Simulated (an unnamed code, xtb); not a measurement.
One start relaxed at several levels (xtb for GFN2-xTB, else the unnamed code in def2-TZVP with def2 ECPs; the unnamed code runs unrestricted): Cd(Et) (intended: SMILES C[CH2][Cd]), torsions set: Cd1-C2-C3-H6 = 60 deg.

```xyz
8

Cd    -1.4730     1.9773     0.7305
C      0.2555     0.6027    -0.3912
C      0.0123    -0.7712     0.2027
H      1.2498     0.9801    -0.1413
H      0.1046     0.6083    -1.4734
H     -1.0026    -1.1189    -0.0168
H      0.1499    -0.7576     1.2895
H      0.7035    -1.5207    -0.2000
```
Charge 0, spin multiplicity 2.

Bonds are judged by distance (1.2 times the sum of covalent radii, 1.32 for bridging hydrogen, 1.5 where pieces are held stiffly; atoms across a flat four-ring of two O, N, S or halogen bridges, and doubly bridged s-block atoms, are not joined).

The multiplicity alone is fixed; the levels may sit in different spatial states.

```csv
level,first stationary point,lowering from it (kcal/mol),final structure,point group,C–C bonds (Å),C–Cd bonds (Å),C–H bonds (Å),lowest mode (cm⁻¹),"rough cost (core-s, shared machine)"
GFN2-xTB,minimum,0.0,same bonds,Cs,1.516,2.475,1.093 to 1.097,107,-
PBE0-D3(BJ),minimum,0.0,same bonds,Cs,…,…,…,…,200
```

Estimate the withheld PBE0-D3(BJ) entries.


- PBE0-D3(BJ), C–C bonds (Å): 1.507
- PBE0-D3(BJ), C–Cd bonds (Å): 2.322
- PBE0-D3(BJ), C–H bonds (Å): 1.090 to 1.098
- PBE0-D3(BJ), lowest mode (cm⁻¹): 156

Spin–orbit coupling is left out, which matters for heavy atoms. The multiplicity was held at 2; other spin states were not compared, and one may lie lower.
GFN2-xTB: This xTB method has no spin polarisation; the multiplicity only sets the occupations.
PBE0-D3(BJ): At the end point <S²> = 0.76.
